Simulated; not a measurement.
All-electron atom: Lv I in [Rn] 5f14 6d10 7s2 7p4 (a chosen configuration; the ground configuration is not known). Method: scalar-relativistic Kohn-Sham, PW91, spin-polarised, spherical densities, finite nucleus; open shells are filled with parallel spins first (spin-orbit coupling, left out, can overturn this in heavy ions); Fermi nuclear charge, rms radius 6.12 fm (estimated from 0.836 A^(1/3) + 0.57 fm); computed with a radial shooting solver on a logarithmic mesh with Libxc functionals.

Local quantities along the radius. ELF = 1/(1 + alpha^2) is the electron localisation function; alpha = (tau - tau_W)/tau_unif compares the Pauli kinetic energy density with that of the uniform gas (summed over spins); -r V(r) is the screened charge that the Kohn-Sham potential of spin up presents (atomic units); 4 pi r^2 rho is in e/bohr; s = |grad rho|/(2 (3 pi^2)^(1/3) rho^(4/3)) is the reduced gradient. tau is taken from the large components.

r (bohr)	ELF	alpha	-r V(r)	4 pi r^2 rho	s
0.0009642	1.000	0.01681	115.1	82.73	0.9798
0.001131	1.000	0.01974	114.9	94.85	0.9254
0.001328	0.999	0.02349	114.7	107.9	0.8793
0.001558	0.999	0.02837	114.5	121.5	0.8413
0.001829	0.999	0.03486	114.2	135.5	0.8113
0.002146	0.998	0.04369	113.9	149.2	0.7891
0.002518	0.997	0.05596	113.6	162.1	0.7746
0.002955	0.995	0.07350	113.2	173.4	0.7677
0.003468	0.990	0.09923	112.7	182.1	0.7683
0.00407	0.981	0.1380	112.1	187.4	0.7759
0.004776	0.962	0.1980	111.5	188.7	0.7890
0.005604	0.921	0.2922	110.8	185.7	0.8045
0.006577	0.838	0.4399	110.0	178.9	0.8155
0.007718	0.695	0.6622	109.0	169.7	0.8097
0.009057	0.521	0.9596	108.0	160.5	0.7689
0.01063	0.385	1.263	106.8	154.6	0.6765
0.01247	0.333	1.417	105.4	155.4	0.5395
0.01464	0.368	1.312	103.9	165.5	0.4011
0.01718	0.479	1.042	102.2	184.9	0.3116
0.02016	0.620	0.7827	100.3	209.8	0.2877
0.02365	0.722	0.6198	98.18	233.1	0.3145
0.02776	0.759	0.5641	95.80	245.9	0.3704
0.03257	0.721	0.6214	93.16	242.4	0.4354
0.03823	0.596	0.8229	90.25	224.3	0.4808
0.04486	0.427	1.159	87.07	203.0	0.4570
0.05264	0.347	1.371	83.59	194.2	0.3377
0.06178	0.422	1.171	79.88	206.6	0.2156
0.07192	0.578	0.8546	76.10	230.5	0.1954
0.0844	0.685	0.6776	71.86	246.6	0.2605
0.09904	0.663	0.7131	67.37	234.6	0.3571
0.1162	0.500	1.000	62.67	200.2	0.4132
0.1364	0.349	1.365	57.80	172.8	0.3286
0.1601	0.413	1.192	52.88	174.5	0.1820
0.1878	0.609	0.8009	47.94	191.6	0.1812
0.2204	0.699	0.6556	43.03	188.3	0.2958
0.2587	0.619	0.7843	38.24	150.7	0.4431
0.3035	0.386	1.262	33.63	104.9	0.5015
0.3562	0.304	1.511	29.20	82.34	0.3166
0.418	0.504	0.9929	25.07	83.00	0.1907
0.4906	0.646	0.7404	21.12	83.57	0.2645
0.5757	0.608	0.8028	17.46	71.29	0.3833
0.6756	0.492	1.016	14.22	53.07	0.4598
0.7928	0.433	1.145	11.44	38.75	0.4568
0.9303	0.484	1.032	9.103	29.87	0.4347
1.092	0.554	0.8965	7.142	23.33	0.4670
1.281	0.558	0.8901	5.518	17.34	0.5433
1.503	0.511	0.9788	4.216	12.09	0.6303
1.764	0.464	1.075	3.211	8.096	0.7083
2.07	0.453	1.099	2.458	5.349	0.7743
2.43	0.480	1.041	1.905	3.534	0.8436
2.851	0.523	0.9555	1.500	2.311	0.9522
3.346	0.543	0.9178	1.194	1.444	1.152
3.927	0.504	0.9912	0.9431	0.8207	1.508
4.608	0.386	1.261	0.7114	0.4059	2.104
5.407	0.217	1.902	0.5281	0.1706	3.062
6.346	0.082	3.337	0.4782	0.06087	4.625
7.447	0.021	6.801	0.5854	0.01789	7.742
8.739	0.003	17.48	0.2384	0.003780	15.11
10.26	0.000	57.50	0.02989	0.0005583	31.45

On this mesh the ELF has minima near r = 0.012, 0.053, 0.14, 0.36, 0.79, 2.1 bohr, which separate the shells, and maxima near 0.028 (0.76), 0.084 (0.69), 0.22 (0.70), 0.49 (0.65), 1.3 (0.56), 3.3 (0.54).

The calculation behind this took 0.38 s of wall time on one thread (processor not recorded).
